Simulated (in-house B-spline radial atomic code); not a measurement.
Configurations of U, with energies counted from [Rn] 5f3 6d1 7s2. Level of theory: Dirac-Hartree-Fock, average of configuration, Fermi nucleus of rms radius 5.8571 fm; calculated with a radial B-spline atomic code at the basis-set limit. Energies include first-order Breit, QED and recoil terms.

Occupations are held fixed; configurations that lie above the ionisation limit could autoionise.

```tsv
configuration	E - E(ref) (eV)	highest orbital	its <r> (bohr)
[Rn] 5f3 6d1 7s1 7p1	2.1202	7p3/2	6.47
[Rn] 5f3 7s2 8d1	3.7637	8d5/2	24.74
[Rn] 5f4 6d1 7s1	3.787	6d5/2	4.061
[Rn] 5f3 7s2 11s1	4.0874	11s1/2	48.31
[Rn] 5f3 6d1 7s1 11p1	4.8896	11p3/2	58.63
[Rn] 5f2 5g1 6d1 7s2	5.3695	5g7/2	27.49
[Xe] 4f14 5d10 5f3 6s2 6p5 6d1 6g1 7s2	27.544	6g7/2	43.99
```

(1) Order these further configurations by energy, lowest first.
A. [Rn] 5f3 7s2 10d1
B. [Rn] 5f3 7s2 9p1
C. [Rn] 5f3 6d1 7s1 7g1
D. [Rn] 5f3 7s2 7d1
E. [Rn] 5f3 7s2 10s1

(2) How far above the reference does [Rn] 5f2 6d1 7s2 7g1 lie?

(3) How far above the reference does [Rn] 5f2 6d1 7s2 8s1 lie?

Results:

(1) D (3.2138 eV), B (3.731 eV), E (3.8845 eV), A (4.1667 eV), C (4.9596 eV).

(2) 5.6361 eV; its least bound orbital is 7g7/2 with <r> = 63.49 bohr.

(3) 3.877 eV; its least bound orbital is 8s1/2 with <r> = 10.46 bohr.

Time and hardware: 15 timed runs behind this took 1.8 to 11 s of wall time each (median 6.1 s), on one thread (processor not recorded).
